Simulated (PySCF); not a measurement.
Here is a job for PySCF on triplet acetamide with one methyl C–H bond stretched to about 2.4 times its usual length.
```python
from pyscf import gto, scf, mcscf, mrpt
import numpy

mol = gto.M(
    atom='''
C    -1.21735835   -0.26145570   -0.62034408
C     0.04930435    0.31957429    0.08182206
N     1.23994571   -0.17898554   -0.55804026
O    -0.07209411    0.22247091    1.36960161
H    -1.28417928   -1.34003236   -0.47075497
H    -0.96231587    0.29181366   -3.15589565
H    -2.09037963    0.22508281   -0.19824367
H     2.04483869    0.05490523    0.01278418
H     1.34626772    0.21539119   -1.48636066
''',
    basis='sto-3g',
    spin=2,
    verbose=4,
)

mf = scf.ROHF(mol)
mf.kernel()
mc = mcscf.CASSCF(mf, 6, 6)
mc.fix_spin_(ss=2.0)
mc.kernel()
occ = numpy.linalg.eigvalsh(mc.fcisolver.make_rdm1(mc.ci, mc.ncas, mc.nelecas))[::-1]
ss = mc.fcisolver.spin_square(mc.ci, mc.ncas, mc.nelecas)[0]
print('natural occupations', occ.round(4), ' <S^2>', round(ss, 4))
e2 = mrpt.NEVPT(mc).kernel()
print('E(NEVPT2) = %.10f' % (mc.e_tot + e2))
```

Task: What does this run give for the total energy, natural occupations of the active orbitals, nuclear repulsion energy, SCF-reference dipole moment?

Result: 
* **total energy**: -205.2659 Eh
* **natural occupations of the active orbitals**: 1.98, 1.81, 1.00, 1.00, 0.19, 0.02
* **nuclear repulsion energy**: 115.5486 Eh
* **SCF-reference dipole moment**: 2.15 D

The total energy (NEVPT2) and the occupations belong to the CASSCF solution reached from this ROHF start, the dipole moment to the ROHF state. Neither state is shown to be the lowest triplet.
